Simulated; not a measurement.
Reactions of C6H9N (`N#CC1CCCC1`).

Calculated with an electronic-structure code (gas phase, PBE0-D4/def2-TZVP geometries, no zero-point term in ΔE). CBS: MP2 limit from def2 TZ/QZ plus the TZ coupled-cluster correction, frozen cores. This one scheme is used for every species, atoms too. Functionals use def2-TZVPP. No spin–orbit coupling; open shells (•) take unrestricted orbitals. Spin–orbit coupling would lower the free atoms: a little for C. For Br outer-core shells are correlated without core-valence functions, so the limit isn't a true one: a few kJ/mol of doubt a bond, and 10 to 20 or more in all where bonds break to atoms. Scalar relativity is left out up to krypton. Each species was taken in one conformer, which may not be the lowest.

```tsv
reaction	B97M-V (kcal/mol)	MP2/CBS(def2) (kcal/mol)
`N#CC1CCCC1` + H₂O → `N#CO` + `C1CCCC1`	18.3	25.4
`N#CC1CCCC1` → 6 C• + 9 H• + N•	1663.8	1693.7
`N#CC1CCCC1` + H₂O → `OC1CCCC1` + `C#N`	17.7	21.1
`N#CC1CCCC1` + HBr → `BrC1CCCC1` + `C#N`	11.4	8.9
`N#CC1CCCC1` + H₂ → `C#N` + `C1CCCC1`	-4.1	-2.2
```

(1) Give the CCSD(T)/CBS values in the same order. (Estimate.)

Largest T1 diagnostic: 0.014, for `N#CO`.

Results:

(1) The calculation gave: 23.5, 1660.3, 18.7, 9.0, -4.1 kcal/mol.

Wall times of runs on species here: PBE0-D4/def2-TZVP vibrational analysis (9 runs), 0.15 s to 4.1 min each. They ran on 2 to 4 threads of AMD EPYC 7R13 or Arm Neoverse V1 (where recorded), plus one NVIDIA H100 GPU for 3 of the runs. Some shared hosts and GPUs; development build.
